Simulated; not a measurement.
Harmonic frequencies (cm⁻¹) at PBE0-D4/def2-TZVP from the program: 266, 365, 410, 449, 479, 581, 617, 731, 769, 1088, 1143, 1370, 1536, 1846, 3306.

Question: Which molecule is it?
A. `O[Si]1(F)CO1`
B. `BOCO`
C. `C=C=C(C)F`
D. `FC1=C=C=CS1`

Answer: D.

Wall times of runs on species here: PBE0-D4/def2-TZVP vibrational analysis (4 runs), 2 to 2.9 min each. They ran on 2 threads of Arm Neoverse V1 or Intel Xeon Platinum 8375C. Shared hosts; development build.
